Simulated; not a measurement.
Correlation energies from several functionals, in hartree. Species: I2+ [Kr] 4d10 5s2 5p3; Li2+ 1s1; Rb [Kr] 5s1. All-electron calculation, non-relativistic Kohn-Sham, r2SCAN, spin-polarised, spherical densities, point nucleus; meta-GGA in the generalised Kohn-Sham scheme. Program: a radial shooting solver on a logarithmic mesh with Libxc functionals. Every spin shell is full or empty, so the densities are truly spherical. Functionals are evaluated on that one density, not self-consistently.

functional	I2+	Li2+	Rb
PW92	-4.9533	-0.034201	-3.3448
PZ	-4.9500	-0.034326	-3.3428
PBEsol	-3.1257	-0.0086245	-2.0558
P86	-3.1342	0.0043580	-2.0503
AM05	-4.6216	-0.029873	-3.0925
OP (B88)	-2.5259	0	-1.7201
TPSS	-2.7641	0	-1.8021
r2SCAN	-2.7729	0	-1.8112

Run times: 3 timed runs behind this took 0.04 to 0.21 s of wall time each, on one thread (processor not recorded).
